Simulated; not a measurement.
Results of a calculation; reference values are marked as such.
All-electron atom: Bk35+ in [Kr] 4d10 4f14 5s2. Code: a radial shooting solver on a logarithmic mesh with Libxc functionals. Model: non-relativistic Kohn-Sham, TPSS, spin-polarised, spherical densities, point nucleus; meta-GGA in the generalised Kohn-Sham scheme; relativity is left out, which matters for an element this heavy.

Normalised radial functions P(r) = r R(r), r in bohr:

| r | 5s | 5p |
|---|---|---|
| 0.0009966 | 0.0876 | 0.0027 |
| 0.001287 | 0.1099 | 0.0044 |
| 0.001676 | 0.1376 | 0.0073 |
| 0.002165 | 0.1691 | 0.0119 |
| 0.00282 | 0.2056 | 0.0195 |
| 0.003672 | 0.2443 | 0.0317 |
| 0.004743 | 0.2800 | 0.0501 |
| 0.006176 | 0.3082 | 0.0791 |
| 0.008042 | 0.3167 | 0.1221 |
| 0.01039 | 0.2922 | 0.1808 |
| 0.01353 | 0.2170 | 0.2605 |
| 0.01761 | 0.0788 | 0.3552 |
| 0.02275 | -0.1118 | 0.4454 |
| 0.02963 | -0.3309 | 0.5014 |
| 0.03827 | -0.4873 | 0.4670 |
| 0.04983 | -0.4753 | 0.2815 |
| 0.06489 | -0.1979 | -0.0698 |
| 0.08382 | 0.2716 | -0.4713 |
| 0.1091 | 0.6755 | -0.6994 |
| 0.1421 | 0.5850 | -0.4574 |
| 0.1836 | -0.0960 | 0.2309 |
| 0.239 | -0.8784 | 0.9039 |
| 0.3113 | -0.8449 | 0.8015 |
| 0.4021 | 0.1880 | -0.1873 |
| 0.5236 | 1.3557 | -1.3069 |
| 0.6763 | 1.5393 | -1.5319 |
| 0.8806 | 0.8594 | -0.9039 |
| 1.147 | 0.2376 | -0.2700 |
| 1.481 | 0.0310 | -0.0388 |
| 1.929 | 0.0014 | -0.0020 |

5s: eigenvalue -1198.0 eV, 4 radial nodes at r = 0.0197, 0.0728, 0.178, 0.387 bohr, <r> = 0.618 bohr, 90 % of the charge inside 0.856 bohr. 5p (empty): eigenvalue -1134.4 eV, 3 radial nodes at r = 0.0620, 0.170, 0.386 bohr, <r> = 0.627 bohr, 90 % of the charge inside 0.873 bohr.

Timing: the run behind this took 0.2 s on one thread (processor not recorded).
